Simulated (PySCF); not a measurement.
**Electron correlation in Fe+ (iron, charge +1)**

[Ar] 3d6 4p1, one real determinant (an excited configuration). All numbers are calculated (PySCF 2.14, scalar relativity by spin-free X2C-1e, in x2c-TZVPPall with one added diffuse shell each of s, p, d, f type (7s6p5d3f1g, 80 functions)). Frozen: [Ne]; 15 electrons correlated.

| level | correlation energy (mhartree) |
| --- | --- |
| CCSD | -458.59 |
| (T) | -9.46 |
| CCSD(T) | -468.05 |

Diagnostics: T1 = 0.011, D1 = 0.0400, largest double amplitude 0.032.

The real determinant used has ⟨L²⟩ near 8 against 12 for a pure F term, so it mixes terms.

Cost of the coupled-cluster step: 61 s of wall time on 1 thread of Neoverse-V1 (shared host), for 15 correlated electrons.

Iterations:

```
CC2 = 0
CCSD nocc = (np.int64(10), np.int64(5)), nmo = (75, 75)
frozen orbitals [[0, 1, 2, 3, 4], [0, 1, 2, 3, 4]]
max_cycle = 100
direct = 0
conv_tol = 1e-08
conv_tol_normt = 1e-06
diis_space = 8
diis_start_cycle = 0
Init t2, MP2 energy = -0.461910171329485
Init E_corr(UCCSD) = -0.461910171330171
cycle = 1  E_corr(UCCSD) = -0.449268273283324  dE = 0.012641898  norm(t1,t2) = 0.0584847
cycle = 2  E_corr(UCCSD) = -0.458171293192589  dE = -0.00890301991  norm(t1,t2) = 0.0191341
cycle = 3  E_corr(UCCSD) = -0.457640056125504  dE = 0.000531237067  norm(t1,t2) = 0.0107029
cycle = 4  E_corr(UCCSD) = -0.458452330671188  dE = -0.000812274546  norm(t1,t2) = 0.00599789
cycle = 5  E_corr(UCCSD) = -0.458546963065584  dE = -9.46323944e-05  norm(t1,t2) = 0.00328483
cycle = 6  E_corr(UCCSD) = -0.458465501158712  dE = 8.14619069e-05  norm(t1,t2) = 0.00240476
cycle = 7  E_corr(UCCSD) = -0.458576113776415  dE = -0.000110612618  norm(t1,t2) = 0.0012033
cycle = 8  E_corr(UCCSD) = -0.458619361889417  dE = -4.3248113e-05  norm(t1,t2) = 0.000490487
cycle = 9  E_corr(UCCSD) = -0.458597624685459  dE = 2.1737204e-05  norm(t1,t2) = 0.000223565
cycle = 10  E_corr(UCCSD) = -0.458594110780328  dE = 3.51390513e-06  norm(t1,t2) = 0.000127273
cycle = 11  E_corr(UCCSD) = -0.458589878068316  dE = 4.23271201e-06  norm(t1,t2) = 0.000358789
cycle = 12  E_corr(UCCSD) = -0.458595016543704  dE = -5.13847539e-06  norm(t1,t2) = 4.71887e-05
cycle = 13  E_corr(UCCSD) = -0.458594145852799  dE = 8.70690905e-07  norm(t1,t2) = 2.36998e-05
cycle = 14  E_corr(UCCSD) = -0.458594502286701  dE = -3.56433902e-07  norm(t1,t2) = 9.62167e-06
cycle = 15  E_corr(UCCSD) = -0.458594388227449  dE = 1.14059252e-07  norm(t1,t2) = 3.81649e-06
cycle = 16  E_corr(UCCSD) = -0.45859434339366  dE = 4.48337895e-08  norm(t1,t2) = 1.7989e-06
cycle = 17  E_corr(UCCSD) = -0.458594367405327  dE = -2.40116673e-08  norm(t1,t2) = 9.89134e-07
cycle = 18  E_corr(UCCSD) = -0.458594369517948  dE = -2.11262136e-09  norm(t1,t2) = 4.98128e-07
UCCSD converged
E(UCCSD) = -1271.39343787459  E_corr = -0.4585943695179484
UCCSD(T) correction = -0.0094576701927557
```

The reference is one real determinant that mixes LS terms of this configuration.

This basis was not built for core-valence correlation, so the inner-shell part is incomplete.
